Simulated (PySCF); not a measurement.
## A computed series [MSF]+

Computed with PySCF 2.14.0, PBE0, def2-SVP on the ligands, density fitting, scalar-relativistic core potentials, no spin-orbit coupling, vacuum. Each member is relaxed from one template within its symmetry. Distances are means of the shortest metal–ligand contacts, charges and spins Mulliken's. lcecp potentials hold a fixed number of 4f electrons in the core, out of states, spins and gaps.

```json
{"metal": "Ce", "basis on the metal": "lcecp-2-SVP with ECP46", "point group": "Cs", "M–S (Å)": "2.270", "M–F (Å)": "1.979", "charge on M (e)": "1.44", "strongest infrared band, degenerate modes summed (cm⁻¹)": "675", "unstable modes (below −25 cm⁻¹)": "0"}
{"metal": "Ce", "basis on the metal": "def2-SVP with ECP28", "point group": "Cs", "M–S (Å)": "2.246", "M–F (Å)": "1.949", "charge on M (e)": "1.25", "strongest infrared band, degenerate modes summed (cm⁻¹)": "661", "unstable modes (below −25 cm⁻¹)": "0"}
{"metal": "Pr", "basis on the metal": "lcecp-2-SVP with ECP47", "point group": "Cs", "M–S (Å)": "2.262", "M–F (Å)": "1.974", "charge on M (e)": "1.34", "strongest infrared band, degenerate modes summed (cm⁻¹)": "679", "unstable modes (below −25 cm⁻¹)": "0"}
{"metal": "Nd", "basis on the metal": "lcecp-2-SVP with ECP48", "point group": "Cs", "M–S (Å)": "2.250", "M–F (Å)": "1.963", "charge on M (e)": "1.36", "strongest infrared band, degenerate modes summed (cm⁻¹)": "684", "unstable modes (below −25 cm⁻¹)": "0"}
{"metal": "Tb", "basis on the metal": "lcecp-2-SVP with ECP53", "point group": "Cs", "M–S (Å)": "2.201", "M–F (Å)": "1.911", "charge on M (e)": "1.34", "strongest infrared band, degenerate modes summed (cm⁻¹)": "700", "unstable modes (below −25 cm⁻¹)": "0"}
{"metal": "Hf", "basis on the metal": "def2-SVP with ECP60", "point group": "Cs", "M–S (Å)": "2.159", "M–F (Å)": "1.860", "charge on M (e)": "1.28", "strongest infrared band, degenerate modes summed (cm⁻¹)": "725", "unstable modes (below −25 cm⁻¹)": "0"}
{"metal": "Pb", "basis on the metal": "def2-SVP with ECP60", "point group": "C∞v", "M–S (Å)": "2.262", "M–F (Å)": "1.967", "charge on M (e)": "1.17", "strongest infrared band, degenerate modes summed (cm⁻¹)": "648", "unstable modes (below −25 cm⁻¹)": "0"}
{"metal": "Th", "basis on the metal": "Stuttgart RSC 1997 with ECP60", "point group": "Cs", "M–S (Å)": "2.330", "M–F (Å)": "2.023", "charge on M (e)": "1.35", "strongest infrared band, degenerate modes summed (cm⁻¹)": "637", "unstable modes (below −25 cm⁻¹)": "0"}
```

Question: What does the calculation give for Dy, lcecp-2-SVP with ECP54?

Answer: point group: Cs, M–S (Å): 2.194, M–F (Å): 1.902, charge on M (e): 1.29, strongest infrared band, degenerate modes summed (cm⁻¹): 700, unstable modes (below −25 cm⁻¹): 0.
```xyz
3

Dy   -0.1620    0.0000   -0.4767
S     1.5991    0.0000    0.8312
F    -1.6207    0.0000    0.7442
```

From Ce to Dy the M–S distance shrinks by 0.08 Å, the lanthanide contraction.

One start shape was tried for each, so a minimum needn't be the lowest isomer. Oxidation states forced by the potential, rare, strongly oxidising or of another configuration in reality: [PrSF]+, [NdSF]+, [TbSF]+, [DySF]+.

Cost: 27 timed runs behind this (inputs of 3 atoms) needed 2.5 s to 3.5 min of wall time each (median 10 s), on 2 threads of various Arm Neoverse and Intel Xeon processors. The hosts were shared with other jobs, which can slow a run.
